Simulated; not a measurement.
The numbers below are computed, except where a source is named.
Species: Ti XXII. Configuration: 1s1.

Code: a radial shooting solver on a logarithmic mesh with Libxc functionals. Model: scalar-relativistic Kohn-Sham, PBE, spin-polarised, spherical densities, finite nucleus; open shells are filled with parallel spins first; Fermi nuclear charge, rms radius 3.5921 fm.

Energy parts (hartree):
| part | energy |
|---|---|
| total | -243.44601 |
| kinetic | 246.64208 |
| electron-nucleus | -490.22013 |
| Hartree | 6.93487 |
| exchange-correlation | -6.80283 |

Orbitals (lengths in bohr, moments of r in powers of bohr; r(90%) holds 90 % of the orbital's charge):
1s up: occ. 1; eigenvalue (hartree) -238.3779; r(90%) 0.120

The highest occupied level is 1s up at -6486.6 eV. For comparison, the ionisation energy in NIST's Atomic Spectra Database is 6625.8 eV (theoretical). In exact Kohn-Sham theory the highest level is minus the ionisation energy, but local and semilocal functionals leave it too shallow, through self-interaction and a potential that decays too fast; potentials with the right tail come closer. The electron density at the nucleus is 4061 e/bohr^3 (large components only). Summed over all electrons, <r^2> = 0.006127 bohr^2, which gives a Langevin (diamagnetic) susceptibility term of -0.00485 x 10^-6 cm^3/mol. The spin density at the nucleus is 4061 e/bohr^3 (1s 4061).

Timing: the calculation behind this took 0.03 s of wall time on one thread (processor not recorded).
